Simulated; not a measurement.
Ionisation of neutral neptunium, [Rn] 5f4 6d1 7s2, to [Rn] 5f4 6d1 7s1 as the strength of local exchange is varied. All-electron calculation, scalar-relativistic Kohn-Sham, Slater X-alpha exchange (alpha = 2/3 is LDA exchange), no correlation, spin-unpolarised, spherical densities, finite nucleus; Fermi nuclear charge, rms radius 5.7436 fm. Program: a radial shooting solver on a logarithmic mesh with Libxc functionals.

| alpha | E(Np) (hartree) | exchange (hartree) | IE (eV) | -e of the level emptied (eV) | <r> of it (bohr) |
|---|---|---|---|---|---|
| 0.667 | -28724.4520 | -457.0932 | 6.145 | 3.631 (7s) | 4.057 |
| 0.742 | -28776.3163 | -509.4316 | 6.527 | 3.968 (7s) | 3.984 |
| 0.749 | -28781.1619 | -514.3262 | 6.564 | 4.001 (7s) | 3.977 |
| 0.896 | -28883.1116 | -617.4899 | 7.359 | 4.722 (7s) | 3.837 |
| 0.943 | -28915.7854 | -650.6265 | 7.625 | 4.966 (7s) | 3.794 |

NIST Atomic Spectra Database: 6.266 eV (measured). The Delta-SCF value meets it near alpha = 0.69. Spin polarisation and multiplet splitting are left out, so open shells lie too high by an amount that depends on their filling. Spin-orbit splitting is averaged out at the scalar-relativistic level.

Beside tabulated values, note that spin-unpolarised runs miss the spin-polarisation part of the exchange energy of open shells, and scalar-relativistic runs lack spin-orbit coupling.

Run times: 10 timed runs behind this took 0.14 to 0.16 s of wall time each (median 0.15 s), on one thread (processor not recorded).
